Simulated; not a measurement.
The input:
Input:
```yaml
crystal:
  periodic: [false, false, false]
  atoms:
    - {symbol: O, position_ang: [0.69941865, -0.35285691, 0.01569218]}
    - {symbol: O, position_ang: [-0.55108711, 0.39386625, -0.01870648]}
    - {symbol: H, position_ang: [-1.18665229, -0.32807469, 0.02411448]}
basis:
  gaussian:
    orbitals: 6-311G__.json
total_charge: -1
magnetization: {spin_polarized: false}
correlation: {method: ccsd_t}
```
The basis file holds 6-311G** in the JSON format of the Basis Set Exchange.

**Question.** What does this run give for the T1 diagnostic, MP2 correlation energy, coupled-cluster correlation energy (without the perturbative part), total energy, number of basis functions?

**Answer.** 
```yaml
T1 diagnostic: 0.011
MP2 correlation energy: -0.4024 Eh
coupled-cluster correlation energy (without the perturbative part): -0.4113 Eh
total_energy: -150.6012 Eh
number_of_basis_functions: 42
```

A gas-phase anion may not be bound at this level; its values then depend on the basis.
